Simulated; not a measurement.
All-electron atom: the lutetium ion Lu28+ in [Kr] 4d7. All-electron calculation, Dirac Kohn-Sham, LDA (Slater exchange, Perdew-Zunger correlation), spin-unpolarised, spherical densities, finite nucleus; open shells fill j = l - 1/2 first; Fermi nuclear charge, rms radius 5.37 fm. Program: a radial shooting solver on a logarithmic mesh with Libxc functionals.

Unscreened Slater integrals over Kohn-Sham orbitals (cm^-1). Large and small components are both included. Empty in this configuration: 4f5/2.

\begin{tabular}{lr}
integral & value \\ \hline
F0(4d5/2,4d5/2) & 417420 \\
F2(4d5/2,4d5/2) & 213280 \\
F4(4d5/2,4d5/2) & 144920 \\
F0(4d5/2,4d3/2) & 420420 \\
F2(4d5/2,4d3/2) & 214530 \\
G2(4d5/2,4d3/2) & 213730 \\
G4(4d5/2,4d3/2) & 145250 \\
F0(4d5/2,4p3/2) & 417890 \\
F2(4d5/2,4p3/2) & 214810 \\
G1(4d5/2,4p3/2) & 267530 \\
G3(4d5/2,4p3/2) & 171060 \\
F0(4d5/2,4p1/2) & 428390 \\
G3(4d5/2,4p1/2) & 175650 \\
F0(4d5/2,4f5/2) & 425600 \\
F2(4d5/2,4f5/2) & 213400 \\
F4(4d5/2,4f5/2) & 139020 \\
G1(4d5/2,4f5/2) & 224160 \\
G3(4d5/2,4f5/2) & 153080 \\
G5(4d5/2,4f5/2) & 112030 \\
F0(4d3/2,4d3/2) & 423520 \\
F2(4d3/2,4d3/2) & 215940 \\
F0(4d3/2,4p3/2) & 420850 \\
F2(4d3/2,4p3/2) & 215900 \\
G1(4d3/2,4p3/2) & 266910 \\
G3(4d3/2,4p3/2) & 171000 \\
F0(4d3/2,4p1/2) & 431680 \\
G1(4d3/2,4p1/2) & 279570 \\
F0(4d3/2,4f5/2) & 428950 \\
F2(4d3/2,4f5/2) & 215700 \\
G1(4d3/2,4f5/2) & 229970 \\
G3(4d3/2,4f5/2) & 156380 \\
F0(4p3/2,4p3/2) & 419360 \\
F2(4p3/2,4p3/2) & 219070 \\
F0(4p3/2,4p1/2) & 429740 \\
G2(4p3/2,4p1/2) & 220600 \\
F0(4p3/2,4f5/2) & 426590 \\
F2(4p3/2,4f5/2) & 216460 \\
G2(4p3/2,4f5/2) & 174750 \\
G4(4p3/2,4f5/2) & 127470 \\
F0(4p1/2,4p1/2) & 441350 \\
F0(4p1/2,4f5/2) & 438500 \\
G2(4p1/2,4f5/2) & 188950 \\
F0(4f5/2,4f5/2) & 442080 \\
F2(4f5/2,4f5/2) & 234910 \\
F4(4f5/2,4f5/2) & 153510 \\
\end{tabular}

Timing: the calculation behind this needed 0.2 s of wall time on one thread (processor not recorded).
